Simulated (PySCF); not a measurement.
Predicted microwave data (PBE0/pcSseg-1 in PySCF (dipole) on a GFN2-xTB geometry, gas phase) for one isomer of C4H10O3:

```
Rotational constants : A = 3087, B = 2466, C = 1569 MHz
Dipole components    : |μa| = 0.02 D, |μb| = 1.30 D, |μc| = 0.06 D
Inertial defect      : -46.60 u·Å²
κ                    : 0.18
```

Task: Which structure is it? (One computed conformer of each.)
A. `[CH3:1][O:2][CH:3]([CH2:4][OH:5])[O:6][CH3:7]` with C1–O2–C3–C4 -175°, O2–C3–C4–O5 -70°, C3–C4–O5–H 43°, O2–C3–O6–C7 -176°
B. `[CH3:1][O:2][CH:3]([O:4][CH3:5])[O:6][CH3:7]` with C1–O2–C3–O4 -67°, O2–C3–O4–C5 -65°, O2–C3–O6–C7 -65°

Result: B. It is COC(OC)OC, an asymmetric top, point group C1. The candidates at the same level (rigid rotor, commonest isotopes):

```json
{"SMILES": "COC(CO)OC", "A (MHz)": "3081", "B (MHz)": "2302", "C (MHz)": "1525", "μa (D)": "1.21", "μb (D)": "1.58", "μc (D)": "1.49", "Δ (u·Å²)": "-52.14", "point group": "C1", "rotor": "asymmetric top"}
{"SMILES": "COC(OC)OC", "A (MHz)": "3087", "B (MHz)": "2466", "C (MHz)": "1569", "μa (D)": "0.02", "μb (D)": "1.30", "μc (D)": "0.06", "Δ (u·Å²)": "-46.60", "point group": "C1", "rotor": "asymmetric top"}
```

`COC(CO)OC` has B 7 % too low. No structure here is proved a minimum.

Of two timed runs behind this (PBE0/pcSseg-1 NMR shielding; inputs of 17 atoms), the shorter took 17 s of wall time and the longer 53 s, on one thread of Intel Xeon Platinum 8259CL (where recorded). Some hosts were shared, so the times are rough.
